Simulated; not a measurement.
A set of 12 reactions (substitution), with CCSD(T)/CBS values in kJ/mol:

| reaction | ΔE |
| --- | --- |
| `CC(C)C(C)C(C)C` + `OBS` → `COBS` + `CCC(C)C(C)C` | 45.7 |
| `C[SiH2][N](C)[AlH2]` + `[NH2][Al]([OH])[OH]` → `C[NH][Al]([OH])[OH]` + `C[SiH2][NH][AlH2]` | -0.9 |
| `C=C(F)[SiH](O)F` + `O[SiH3]` → `C=C(F)O[SiH3]` + `O[SiH2]F` | 43.6 |
| `CCC[SiH2]O` + `OBCl` → `CCOBCl` + `C[SiH2]O` | 28.3 |
| `C[CH2][SbH][SiH3]` + `[OH][InH][Cl]` → `C[O][InH][Cl]` + `[CH3][SbH][SiH3]` | 55.9 |
| `O=CC(O)[SiH3]` + CH₃OH → `COC(O)C=O` + SiH₄ | 27.2 |
| `C[Se][Ga]([F])[F]` + `C[AsH]C` → `C[As](C)C` + `[F][Ga]([F])[SeH]` | -28.8 |
| `C#COC(C)F` + `N=CO` → `C#COC=N` + `CC(O)F` | 7.5 |
| `OBCCCl` + `[SiH3]S` → `OBCS[SiH3]` + `CCl` | 18.6 |
| `CC(C)(F)C=O` + `O[SiH3]` → `O=CO[SiH3]` + `CC(C)F` | -32.0 |
| `O=CC1CO1` + `[OH][GeH3]` → `[GeH3][O]C1CO1` + `C=O` | 55.5 |
| `C=C(C)BC` + `[SiH3]S` → `C=C(C)S[SiH3]` + `BC` | 62.3 |

Computed with an electronic-structure code on PBE0-D4/def2-TZVP structures; ΔE is electronic, products minus reactants. CCSD(T)/CBS is the MP2 limit (def2-TZVPP, def2-QZVPP) plus CCSD(T) − MP2 in def2-TZVPP, frozen cores. This one scheme is used for every species. Functionals use def2-TZVPP. B3LYP here is the variant with VWN-RPA as its local correlation; programs differ in this. def2 core potentials past Kr. For As, Ga, Ge, In, Sb, Se outer-core shells are correlated without core-valence functions, which leaves a few kJ/mol of doubt a bond. Scalar relativity is left out up to krypton. One conformer a species, not always the lowest.

Q: Give the mean, mean absolute and largest difference (level minus CCSD(T)/CBS, kJ/mol) for: PBE-D4, r2SCAN-D4, B3LYP-D4, ωB97X-V, r2SCAN, B3LYP, HF/def2-TZVPP, SCS-MP2/def2-TZVPP, CCSD/def2-TZVPP, CCSD(T)/def2-TZVPP, HF/def2-QZVPP, MP2/def2-QZVPP, SCS-MP2/def2-QZVPP, CCSD/CBS(def2). (Best estimate.)

A: Computed: 
```
             level  mean  mean absolute  largest
            PBE-D4  -2.0            4.4    -12.9
         r2SCAN-D4  -2.2            3.9    -11.5
          B3LYP-D4  -3.8            4.9    -10.7
           ωB97X-V  -3.7            4.6    -11.0
            r2SCAN  -2.5            4.5    -12.2
             B3LYP  -5.3            7.7    -20.2
     HF/def2-TZVPP  -8.0           11.8    -24.2
SCS-MP2/def2-TZVPP  -2.1            2.4     -6.4
   CCSD/def2-TZVPP  -1.8            3.5     -8.2
CCSD(T)/def2-TZVPP  -1.6            2.4     -7.2
     HF/def2-QZVPP  -8.0           11.8    -24.7
    MP2/def2-QZVPP   1.3            3.0      5.8
SCS-MP2/def2-QZVPP  -1.1            1.4     -3.7
    CCSD/CBS(def2)  -0.2            1.1     -2.6
```

The largest T1 diagnostic in the set is 0.016, for `C[O][InH][Cl]` (customary mark 0.02).

CCSD(T)/CBS is a level of theory with its own doubt, and the functionals carry their triple-zeta basis error, so these figures describe this set and don't rank the functionals.

Wall times of runs on species here (4 to 26 atoms): PBE-D4/def2-TZVPP single point (46 runs), 0.4 to 11 s each on 2 to 6 threads, plus one NVIDIA H100 GPU for 2 of the runs; B3LYP-D4/def2-TZVPP single point (46 runs), 0.5 to 19 s each on 2 to 6 threads, plus one NVIDIA H100 GPU for 2 of the runs; wB97X-V/def2-TZVPP single point (46 runs), 0.95 to 18 s each on 2 to 6 threads, plus one NVIDIA H100 GPU for 2 of the runs; CCSD(T)/def2-QZVPP single point (10 runs), 6.5 s to 9.2 min each on 2 to 4 threads, plus one NVIDIA H100 GPU for 3 of the runs; PBE0-D4/def2-TZVP relaxation (46 runs), 2 s to 1.7 min each on 2 to 6 threads, plus one NVIDIA H100 GPU for 2 of the runs; PBE0-D4/def2-TZVP vibrational analysis (33 runs), 4 s to 5.4 min each on 2 to 4 threads. They ran on various AMD EPYC, Arm Neoverse and Intel Xeon processors (where recorded). Some hosts and some GPUs were shared, so the times are rough. The program was a development build.
